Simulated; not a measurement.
All-electron atom: Db II in [Rn] 5f14 6d2 7s2.

Method: scalar-relativistic Kohn-Sham, LDA (Slater exchange, Perdew-Wang correlation), spin-polarised, spherical densities, finite nucleus; open shells are filled with parallel spins first (spin-orbit coupling, left out, can overturn this in heavy ions); Fermi nuclear charge, rms radius 5.96 fm (estimated from 0.836 A^(1/3) + 0.57 fm); computed with a radial shooting solver on a logarithmic mesh with Libxc functionals.

Energy parts (hartree):
part                        energy
total                  -39429.3365
kinetic                 49605.9159
electron-nucleus      -102766.9867
Hartree                 14316.3695
exchange-correlation     -584.6352

Orbitals (lengths in bohr, moments of r in powers of bohr):
orbital  occ.  eigenvalue (hartree)   <1/r>
1s down     1             -5935.819   159.5
1s up       1             -5935.819   159.5
2s up       1             -1171.789   37.70
2s down     1             -1171.788   37.70
2p up       3             -918.9805   28.72
2p down     3             -918.9793   28.72
3s up       1             -308.2215   13.65
3s down     1             -308.2210   13.65
3p up       3             -240.0307   11.19
3p down     3             -240.0302   11.19
3d up       5             -192.6572   10.19
3d down     5             -192.6564   10.19
4s up       1             -84.71418   5.988
4s down     1             -84.71313   5.988
4p up       3             -62.57285   5.036
4p down     3             -62.57181   5.036
4d up       5             -44.53081   4.530
4d down     5             -44.52961   4.530
4f up       7             -26.87331   4.186
4f down     7             -26.87221   4.186
5s up       1             -20.57062   2.809
5s down     1             -20.56834   2.809
5p up       3             -13.32868   2.349
5p down     3             -13.32659   2.349
5d up       5              -6.98137   1.984
5d down     5              -6.97894   1.985
6s up       1              -3.42110   1.207
6s down     1              -3.40657   1.211
6p up       3              -1.69786  0.9204
6p down     3              -1.67051  0.9254
5f up       7              -1.19413   1.464
5f down     7              -1.18609   1.468
7s up       1              -0.51521  0.4381
7s down     1              -0.48254  0.4297
6d up       2              -0.41768  0.5629
6d down     0              -0.38054  0.5585

The highest occupied level is 6d up at -11.366 eV. The electron density at the nucleus is 2.126e+07 e/bohr^3 (large components only).

Run time: the run behind this took 4.4 s (wall time) on one thread (processor not recorded).
